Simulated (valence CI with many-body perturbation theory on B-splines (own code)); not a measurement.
The numbers below are computed, except where a source is named.
# Basis-set convergence for Cn⁴⁰⁺

Method: relativistic CI+MBPT: four valence electrons over a frozen Dirac-Fock core [Xe] 4f14, radial functions for each j: 7 s, 7 p, 8 d, 6 f, 4 g, 1 h, with the one-electron correlation potential Σ1, the two-electron term Σ2, the three-electron term Σ3, Breit, model QED; selected CI, second order for the rest, scaled by the run's own slope (own B-spline code, finite nucleus).

The last digits are not significant, and no measured levels were compared; by estimate large intervals hold to a few tenths of a per cent, small ones and those within an open d or f shell to about a per cent. The list stops below the first excitations out of the core. Only levels of the ground parity were solved; by the run's estimate the other parity begins above the list, which can be wrong where configurations are misplaced. The start configuration was taken from a lighter ion of the sequence.

The reference run has the lowest level (5d3/2^4) J=0 and an ionisation energy of 1492.35 eV. Its largest variational space holds 17967 state functions.

Levels are named by their leading jj configuration (3d3/2^4 stands for four electrons in 3d with j = 3/2), which in mixed levels can hold well under half, so a name can repeat and another be missing. Letters in brackets count levels of one name in rising energy.

Changed runs:
A. basis 6 s, 6 p, 5 d, 5 f, 1 g
B. basis 5 s, 5 p, 4 d, 4 f

Excitation energies of the reference run in cm⁻¹, and shifts in cm⁻¹:

| Level | Reference | A | B |
| --- | --- | --- | --- |
| (5d3/2^3 5d5/2) J=1 | 298527 | -269 | -576 |
| (5d3/2^3 5d5/2) J=4 | 332980 | -55 | +422 |
| (5d3/2^3 5d5/2) J=2 | 340510 | -119 | +598 |
| (5d3/2^3 5d5/2) J=3 | 348149 | -89 | +736 |
| (5d3/2^2 5d5/2^2) J=2 [a] | 619295 | -359 | -397 |
| (5d3/2^2 5d5/2^2) J=0 [a] | 620938 | -321 | -718 |
| (5d3/2^2 5d5/2^2) J=4 [a] | 631121 | -290 | -191 |
| (5d3/2^2 5d5/2^2) J=3 [a] | 633840 | -338 | -144 |
| (5d3/2^2 5d5/2^2) J=5 | 646029 | -201 | +373 |
| (5d3/2^2 5d5/2^2) J=6 | 656443 | -109 | +727 |
| (5d3/2^2 5d5/2^2) J=1 | 657279 | -210 | +581 |
| (5d3/2^2 5d5/2^2) J=3 [b] | 664261 | -148 | +877 |
| Ionisation energy (eV) | 1492.35 | -0.08 | -0.16 |

Run times: 3 timed runs behind this needed 72 s to 1.8 min of wall time each, on one thread of Arm Neoverse N1. The hosts were shared, so the times are rough.
